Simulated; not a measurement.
Correlation energies of CH₆AlB₂F by basis set

| atom | x (Å) | y (Å) | z (Å) |
| --- | --- | --- | --- |
| B1 | 0.002 | 1.140 | 0.978 |
| B2 | 0.234 | -0.348 | 0.698 |
| C3 | 0.449 | -1.811 | 0.338 |
| Al4 | -0.408 | 1.300 | -1.087 |
| F5 | -1.529 | 0.278 | -1.771 |
| H6 | -1.157 | 1.535 | 0.983 |
| H7 | 0.881 | 1.928 | 1.188 |
| H8 | 1.391 | -1.942 | -0.207 |
| H9 | 0.456 | -2.471 | 1.209 |
| H10 | -0.351 | -2.131 | -0.341 |
| H11 | 0.032 | 2.522 | -1.988 |

The species carries charge 0 and has multiplicity 1. The bonds changed during the relaxation, so this is another structure than the one it started from. The geometry is a stationary point of PBE0-D4/def2-TZVP. It is one conformer, not always the lowest. Frozen core, restricted reference. CBS rows extrapolate triple and quadruple zeta; past MP2 they add the triple-zeta difference.

```tsv
basis	HF (Eh)	MP2 corr.
def2-SVP	-431.88106	-0.57143
def2-TZVPP	-432.19478	-0.71894
def2-QZVPP	-432.21129	-0.77341
```

(1) Estimate the CCSD correlation energy and the (T) correction in each basis where they were run (hartree).

## Answers

(1) 
```
     basis  CCSD corr.       (T)
  def2-SVP    -0.62303  -0.01716
def2-TZVPP    -0.76333  -0.02849
 CBS(def2)    -0.85815     as TZ
```

Wall-clock times of runs on this molecule (11 atoms): PBE0-D4/def2-SVP single point, 0.95 s; PBE0-D4/def2-TZVPP single point, 2.8 s; PBE0-D4/def2-QZVPP single point, 7.5 s; MP2/def2-QZVPP single point, 22 s; PBE0-D4/def2-TZVP relaxation, 42 s; PBE0-D4/def2-TZVP vibrational analysis, 2.3 min. They ran on 4 threads (processor not recorded). The program was a development build.
